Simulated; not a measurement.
Reactions of `[CH3][GeH3]`.

Calculated with an electronic-structure code (gas phase, PBE0-D4/def2-TZVP geometries, no zero-point term in ΔE). CCSD(T)/CBS is the MP2 limit (def2-TZVPP, def2-QZVPP) plus CCSD(T) − MP2 in def2-TZVPP, frozen cores. This one scheme is used for every species, atoms too. Functionals use def2-TZVPP. B3LYP here is the variant with VWN-RPA as its local correlation; programs differ in this. No spin–orbit coupling; open shells (•) take unrestricted orbitals. Spin–orbit coupling would lower the free atoms: a little for F. def2 core potentials past Kr. Bonds to Br, Ge, Se, Sn are less sure, by a few kJ/mol each and by 10 to 20 or more in all where they break to atoms, as the def2 sets lack core-valence functions. Scalar relativity is left out up to krypton. One conformer a species, not always the lowest.

```json
{"reaction": "`[CH3][GeH3]` + `CB(O)[SeH]` → `COB(C)[SeH]` + GeH₄", "B3LYP-D4 (kJ/mol)": "68", "ωB97X-V (kJ/mol)": "70", "CCSD(T)/CBS(def2) (kJ/mol)": "76"}
{"reaction": "`[CH3][GeH3]` + `O=COC(F)[SiH3]` → `O=C[O][GeH3]` + `CC(F)[SiH3]`", "B3LYP-D4 (kJ/mol)": "-77", "ωB97X-V (kJ/mol)": "-76", "CCSD(T)/CBS(def2) (kJ/mol)": "-77"}
{"reaction": "`[CH3][GeH3]` + `COC1=CC1` → `[CH3][GeH2][C]1=CC1` + CH₃OH", "B3LYP-D4 (kJ/mol)": "-44", "ωB97X-V (kJ/mol)": "-45", "CCSD(T)/CBS(def2) (kJ/mol)": "-59"}
{"reaction": "`[CH3][GeH3]` + `N#[C][SnH2][Cl]` → `[Cl][SnH2][GeH3]` + `CC#N`", "B3LYP-D4 (kJ/mol)": "-48", "ωB97X-V (kJ/mol)": "-38", "CCSD(T)/CBS(def2) (kJ/mol)": "-35"}
{"reaction": "`[CH3][GeH3]` + `N=C1CC1F` → `N=C1C[CH]1[GeH3]` + `CF`", "B3LYP-D4 (kJ/mol)": "-9", "ωB97X-V (kJ/mol)": "-6", "CCSD(T)/CBS(def2) (kJ/mol)": "-13"}
{"reaction": "`[CH3][GeH3]` + F• → `[CH2][GeH3]`• + H–F", "B3LYP-D4 (kJ/mol)": "-126", "ωB97X-V (kJ/mol)": "-118", "CCSD(T)/CBS(def2) (kJ/mol)": "-133"}
{"reaction": "`[CH3][GeH3]` + `F[SiH](Cl)[NH][GeH2][Cl]` → `F[SiH](Cl)[NH][GeH3]` + `[CH3][GeH2][Cl]`", "B3LYP-D4 (kJ/mol)": "4", "ωB97X-V (kJ/mol)": "2", "CCSD(T)/CBS(def2) (kJ/mol)": "3"}
{"reaction": "`[CH3][GeH3]` + `FC([SiH3])CBr` → `[CH3][GeH2][CH2]Br` + `FC[SiH3]`", "B3LYP-D4 (kJ/mol)": "-12", "ωB97X-V (kJ/mol)": "-11", "CCSD(T)/CBS(def2) (kJ/mol)": "-15"}
{"reaction": "`[CH3][GeH3]` + `OC(F)(F)F` → `FC(F)(F)[O][GeH3]` + CH₄", "B3LYP-D4 (kJ/mol)": "-58", "ωB97X-V (kJ/mol)": "-56", "CCSD(T)/CBS(def2) (kJ/mol)": "-51"}
{"reaction": "`[CH3][GeH3]` → `[CH2]` (triplet) + GeH₄", "B3LYP-D4 (kJ/mol)": "454", "ωB97X-V (kJ/mol)": "472", "CCSD(T)/CBS(def2) (kJ/mol)": "466"}
```

Largest T1 diagnostic: 0.015, for `O=C[O][GeH3]`.

Wall times of runs on species here (2 to 13 atoms): PBE0-D4/def2-TZVPP single point (28 runs), 0.15 to 13 s each on 2 to 4 threads, plus one NVIDIA H100 GPU for 2 of the runs; wB97X-V/def2-TZVPP single point (28 runs), 0.4 to 15 s each on 2 to 4 threads, plus one NVIDIA H100 GPU for 2 of the runs; MP2/def2-QZVPP single point (21 runs), 3.5 to 44 s each on 2 to 4 threads, plus one NVIDIA H100 GPU for 4 of the runs; PBE0-D4/def2-TZVP vibrational analysis (19 runs), 1.2 s to 3.2 min each on 2 to 4 threads. They ran on various AMD EPYC, Arm Neoverse and Intel Xeon processors (where recorded). Some hosts and some GPUs were shared with other jobs. The program was a development build.
